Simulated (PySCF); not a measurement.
**Assignment exercise: C7H18AlN3**

Geometry:
| atom | x (Å) | y (Å) | z (Å) |
| --- | --- | --- | --- |
| Al1 | 1.526 | 0.003 | 1.074 |
| C2 | 1.350 | 0.169 | 3.028 |
| H3 | 0.301 | 0.296 | 3.344 |
| H4 | 1.919 | 1.028 | 3.425 |
| H5 | 1.738 | -0.725 | 3.547 |
| C6 | 3.306 | -0.164 | 0.248 |
| H7 | 3.248 | -0.299 | -0.845 |
| H8 | 3.867 | -1.024 | 0.655 |
| H9 | 3.931 | 0.728 | 0.432 |
| N10 | 0.214 | 1.107 | 0.137 |
| C11 | -0.453 | 2.363 | 0.347 |
| C12 | -0.407 | 0.000 | -0.283 |
| N13 | -1.528 | -0.003 | -1.068 |
| C14 | -1.757 | 1.016 | -2.061 |
| C15 | -2.533 | -1.027 | -0.941 |
| N16 | 0.202 | -1.105 | 0.160 |
| C17 | 0.178 | -2.363 | -0.535 |
| H18 | -1.546 | 2.245 | 0.447 |
| H19 | -0.270 | 3.092 | -0.462 |
| H20 | -0.086 | 2.821 | 1.278 |
| H21 | -0.853 | 1.623 | -2.186 |
| H22 | -1.988 | 0.546 | -3.033 |
| H23 | -2.598 | 1.684 | -1.801 |
| H24 | -2.347 | -1.620 | -0.038 |
| H25 | -2.563 | -1.708 | -1.811 |
| H26 | -3.529 | -0.562 | -0.842 |
| H27 | 1.176 | -2.826 | -0.490 |
| H28 | -0.531 | -3.088 | -0.096 |
| H29 | -0.083 | -2.248 | -1.601 |

No solvent model, relativity neglected, equivalent nuclei averaged, one computed conformer. Shielding tensors at B3LYP/pcSseg-1 (pcSseg-2 on Al) (GIAO); geometry: PBE0-D3(BJ)/def2-SVP; PySCF 2.14.0 with density-fitted response routines.

References, each an isolated molecule treated in the same way: TMS for 13C (179.24 ppm) and 1H (31.38 ppm).

**Question.** Assign these signals to the numbered atoms. 13C{1H} NMR (computed): δ 176.5, 39.0, 34.3, -13.8.

**Answer.** 
176.5 → C12, carbon bonded to 3 N
39.0 → C14/C15, carbon bonded to N, 3 H
34.3 → C11/C17, carbon bonded to N, 3 H
-13.8 → C2/C6, carbon bonded to Al, 3 H

**Question.** Assign these signals to the numbered atoms. 1H NMR (600 MHz, computed): δ 2.80 (s, 6H), 2.62 (s, 6H), -0.79 (s, 6H).

**Answer.** 
2.80 → H21/H22/H23/H24/H25/H26, hydrogen on a carbon bonded to N
2.62 → H18/H19/H20/H27/H28/H29, hydrogen on a carbon bonded to N
-0.79 → H3/H4/H5/H7/H8/H9, hydrogen on a carbon bonded to Al

Shifts are as computed, not scaled to solution data. Of 1313 compounds with measured shifts, 239 miss one by over three times the rms of a fit or turn the order of signals round; such compounds aren't used in these exercises. Multiplicities follow the n + 1 count of equivalent neighbours, as no J values were calculated; m marks all less simple cases, F and P coupling included.

The B3LYP/pcSseg-1 Al:pcSseg-2 NMR shielding run behind this (29 atoms in its input) took 38 s of wall time on 2 threads of Intel Xeon 6975P-C, with a peak memory of 2.4 GiB. The host was shared, so the time is rough.
